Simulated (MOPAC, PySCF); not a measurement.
C₈H₆F₂SSi, SMILES `F[Si]1(F)C=CC=C1c1cccs1` (Si–C–C–S torsion 180°), neutral singlet in the gas phase. 

Z-matrix (Å, degrees):
```
C
C 1 1.3582
H 2 1.0953 1 123.37
C 1 1.4370 2 128.39 3 0.00
C 4 1.3842 1 127.03 2 179.94
H 5 1.0915 4 122.54 1 0.00
C 5 1.4164 6 124.14 4 179.99
C 7 1.3721 5 112.37 6 -180.00
H 8 1.0894 7 127.97 5 180.00
H 7 1.0904 8 123.39 9 -0.01
C 2 1.4802 3 119.44 1 -179.98
C 11 1.3511 2 118.59 3 179.97
H 12 1.0900 11 123.12 2 -180.00
H 11 1.0954 12 122.86 13 -0.01
S 8 1.7148 9 119.99 7 180.00
Si 12 1.8444 13 132.21 11 -179.99
F 16 1.6157 12 115.57 13 61.09
F 16 1.6157 17 104.25 1 -123.60
```
Charge 0, multiplicity 1.

All levels are single points at this geometry (PBE0-D3(BJ)/def2-SVP); Pople sets use spherical d functions. Orbital energies aren't observables, and empty levels follow the basis.

```tsv
level	HOMO (eV)	LUMO (eV)	gap (eV)	dipole (D)	vertical IE, Delta-SCF (eV)
ωB97X-D3(BJ)/def2-TZVP in PySCF	-8.29	-0.51	7.78	2.07	7.94
B3LYP/6-311+G** in PySCF	-6.11	-2.72	3.38	2.39	–
B3LYP/6-31G* in PySCF	-5.73	-2.27	3.46	1.92	7.51
BP86/6-31G* in PySCF	-5.15	-2.98	2.17	1.85	–
M06-2X/6-31G* in PySCF	-7.02	-1.42	5.60	1.91	–
SVWN5/6-31G* in PySCF	-5.24	-3.11	2.13	1.94	7.68
HF/3-21G in PySCF	-8.08	0.96	9.04	2.33	–
HF/STO-3G in PySCF	-5.64	4.77	10.42	1.30	–
PM7 in MOPAC	-9.05	-1.42	7.63	2.85	–
```
